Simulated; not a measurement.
# Cost against result

Saddle point of C2H10AlN, closed shell (C₂H₈AlN ([CH3][N]([CH3])[AlH2]) + H₂ → C₂H₇N (CNC) + AlH₃ (still joined by a long Al–N bond); bonds formed: Al1–H8, N2–H7; bonds broken: H7–H8; bonds weakened to dative contacts: Al1–N2), PBE0-D4/def2-TZVP structure:

Al1  (-1.300, 0.934, 0.717)
N2  (0.104, -0.074, -0.058)
C3  (0.632, -1.249, 0.598)
C4  (0.346, -0.054, -1.483)
H5  (-2.159, 1.777, -0.314)
H6  (-1.826, 0.380, 2.106)
H7  (0.461, 1.171, 0.610)
H8  (0.177, 1.957, 1.105)
H9  (0.502, -1.170, 1.680)
H10  (0.125, -2.166, 0.269)
H11  (1.703, -1.372, 0.393)
H12  (0.005, 0.892, -1.913)
H13  (-0.185, -0.864, -2.002)
H14  (1.416, -0.162, -1.706)
(Å)

Barriers are electronic and count from the start structure reached by relaxing down the imaginary mode.

Computed with an electronic-structure code (basis: as named in each row); correlated methods freeze the cores. B3LYP uses VWN-RPA correlation. Extrapolation: Hartree–Fock as exp(−7.88 √X), correlation as X^−2.97.

Times are rough, for one single point on 4 threads of a shared host (Arm Neoverse V1).

The estimate by CCSD(T) at an estimated basis limit (MP2 extrapolated from triple and quadruple zeta, plus CCSD(T) − MP2 in triple zeta) is 20.76 kcal/mol.

```csv
method,basis,time (s),barrier (kcal/mol),method less estimate
HF,STO-3G,under 1,39.38,18.62
PBE-D4,STO-3G,under 1,18.22,-2.54
SPW92,def2-SVP,under 1,6.62,-14.14
B3LYP-D4,6-31G,under 1,23.38,2.62
PBE-D4,def2-SVP,1,12.68,-8.09
PBE0-D4,def2-SVP,1,14.16,-6.60
SPW92,def2-TZVPP,2,9.12,-11.64
BLYP-D4,def2-TZVPP,3,18.85,-1.91
BHLYP-D4,def2-TZVPP,3,21.56,0.80
B3LYP-D4,def2-TZVPP,4,19.55,-1.21
PBE-D4,def2-TZVPP,4,15.26,-5.50
PBE0-D4,def2-TZVPP,4,16.58,-4.18
CAM-B3LYP-D4,def2-TZVPP,5,19.64,-1.12
wB97M-V,def2-SVP,5,16.95,-3.82
r2SCAN-D4,def2-TZVPP,5,16.08,-4.68
CCSD(T),def2-SVP,6,19.53,-1.24
r2SCAN0-D4,def2-TZVPP,7,17.41,-3.35
B2PLYP,def2-TZVPP,7,20.66,-0.10
PBE-QIDH,def2-TZVPP,8,18.63,-2.13
wB97X-V,def2-TZVPP,9,19.94,-0.82
RPA on PBE,def2-TZVPP,9,21.12,0.36
wB97M-V,def2-TZVPP,11,20.53,-0.23
B97M-V,def2-TZVPP,12,17.65,-3.11
MP2,def2-QZVPP,47,20.40,-0.36
CCSD(T),def2-TZVPP,190,21.01,0.25
```

All methods are single points on the PBE0-D4 structures.

No T1 diagnostic of these runs exceeds 0.013.

Labels in which every atom is bracketed show which atoms are joined, not bond orders.
